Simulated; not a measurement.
Results of a calculation; reference values are marked as such.
Species: U II. Configuration: [Rn] 5f4 7p1 (not the ground configuration).

Code: a radial shooting solver on a logarithmic mesh with Libxc functionals. Model: Dirac Kohn-Sham, PBE, spin-unpolarised, spherical densities, finite nucleus; open shells fill j = l - 1/2 first; Fermi nuclear charge, rms radius 5.8571 fm.

Energy parts (eV):
total: -763676.08
kinetic: 933765.04
electron-nucleus: -1969139.40
Hartree: 284717.36
exchange-correlation: -13019.08

Orbitals (lengths in bohr, moments of r in powers of bohr; <r^-3> diverges for s and p1/2):
| orbital | occ. | eigenvalue (eV) | <r^2> | <r^-3> | <r> | <1/r> |
|---|---|---|---|---|---|---|
| 1s1/2 | 2 | -115648.2 | 0.0002621 | - | 0.01366 | 122.4 |
| 2s1/2 | 2 | -21602.47 | 0.003861 | - | 0.05655 | 30.96 |
| 2p1/2 | 2 | -20853.37 | 0.002657 | - | 0.04577 | 30.95 |
| 2p3/2 | 4 | -17026.64 | 0.003822 | 35330 | 0.05599 | 22.79 |
| 3s1/2 | 2 | -5454.685 | 0.02497 | - | 0.1472 | 11.27 |
| 3p1/2 | 2 | -5108.948 | 0.02241 | - | 0.1382 | 11.19 |
| 3p3/2 | 4 | -4227.312 | 0.02853 | 8763 | 0.1566 | 9.030 |
| 3d3/2 | 4 | -3671.295 | 0.02141 | 1559 | 0.1351 | 8.934 |
| 3d5/2 | 6 | -3492.344 | 0.02304 | 1200 | 0.1405 | 8.498 |
| 4s1/2 | 2 | -1391.282 | 0.1158 | - | 0.3201 | 4.831 |
| 4p1/2 | 2 | -1234.502 | 0.1155 | - | 0.3183 | 4.724 |
| 4p3/2 | 4 | -1004.695 | 0.1430 | 2310 | 0.3548 | 3.983 |
| 4d3/2 | 4 | -752.7241 | 0.1425 | 385.4 | 0.3516 | 3.802 |
| 4d5/2 | 6 | -710.4400 | 0.1513 | 288.7 | 0.3626 | 3.650 |
| 4f5/2 | 6 | -379.3663 | 0.1453 | 71.14 | 0.3521 | 3.382 |
| 4f7/2 | 8 | -368.3538 | 0.1496 | 66.58 | 0.3575 | 3.325 |
| 5s1/2 | 2 | -310.5788 | 0.4997 | - | 0.6685 | 2.141 |
| 5p1/2 | 2 | -249.6393 | 0.5433 | - | 0.6955 | 2.029 |
| 5p3/2 | 4 | -195.4473 | 0.6742 | 542.3 | 0.7750 | 1.754 |
| 5d3/2 | 4 | -105.9216 | 0.8621 | 74.28 | 0.8709 | 1.529 |
| 5d5/2 | 6 | -97.9225 | 0.9199 | 54.80 | 0.8995 | 1.471 |
| 5f5/2 | 4 | -7.5983 | 3.147 | 5.200 | 1.565 | 0.8797 |
| 5f7/2 | 0 | -6.8485 | 3.464 | 4.647 | 1.633 | 0.8488 |
| 6s1/2 | 2 | -51.6107 | 2.485 | - | 1.491 | 0.8915 |
| 6p1/2 | 2 | -34.3657 | 3.154 | - | 1.674 | 0.7848 |
| 6p3/2 | 4 | -25.9017 | 4.149 | 80.75 | 1.919 | 0.6703 |
| 7p1/2 | 1 | -6.1814 | 25.46 | - | 4.767 | 0.2603 |
| 7p3/2 | 0 | -5.3329 | 31.86 | 8.458 | 5.343 | 0.2309 |

The highest occupied level is 7p1/2 at -6.181 eV. The configuration is held as typed, so some empty levels lie below it. Summed over all electrons, <r^2> = 84.71 bohr^2, which gives a Langevin (diamagnetic) susceptibility term of -67.1 x 10^-6 cm^3/mol. The electron density at the nucleus is 6.135e+06 e/bohr^3.

The calculation behind this took 0.18 s (wall time) on one thread (processor not recorded).
